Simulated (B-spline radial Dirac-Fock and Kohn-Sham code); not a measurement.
## U: non-radiative channels of the N7 vacancy

System: the U atom, configuration [Rn] 5f3 6d1 7s2.

Calculated with a radial finite-basis atomic code, using independent-particle radiative and Coulomb Auger rates from relativistic LDA hole-state orbitals, with Dirac-Fock energies. Kinetic energies are configuration averages from the vacuum level; the two-hole energies are estimated from single-hole states.

```
transition  kinetic energy (eV)  width (meV)  share (%)
   N7-O1P3                17.96         1.48        0.5
   N7-O1O7                34.13         12.9        4.7
   N7-O3O4                45.57         25.7        9.3
   N7-O3O5                55.05         71.5       26.0
   N7-O2O7                100.9         12.8        4.7
   N7-O3P1                106.3         5.18        1.9
   N7-O3P2                128.4         1.80        0.7
   N7-O3P3                138.6         5.39        2.0
   N7-O4O4                146.9         1.31        0.5
   N7-O3O6                154.1         3.07        1.1
   N7-O4O5                154.8         13.2        4.8
   N7-O3O7                155.1         23.4        8.5
   N7-O5O5                163.3         10.1        3.7
   N7-O5P2                237.3         1.32        0.5
   N7-O4P3                239.2         2.89        1.1
   N7-O5P3                247.3         6.21        2.3
   N7-O4O7                256.0         20.1        7.3
   N7-O5O6                263.3         3.42        1.2
   N7-O5O7                264.5         28.8       10.5
   N7-O7P1                314.4         2.50        0.9
   N7-O7P2                336.3         2.13        0.8
   N7-O7P3                346.1         3.44        1.3
   N7-O6O7                362.9         2.56        0.9
   N7-O7O7                363.7         2.69        1.0
```

The listed channels hold 96 % of the non-radiative rate. Summed by principal shells, of 0.275 eV in all: NOO 84.7 %, NOP 14.5 %, NOQ 0.6 %, NPP 0.3 %.
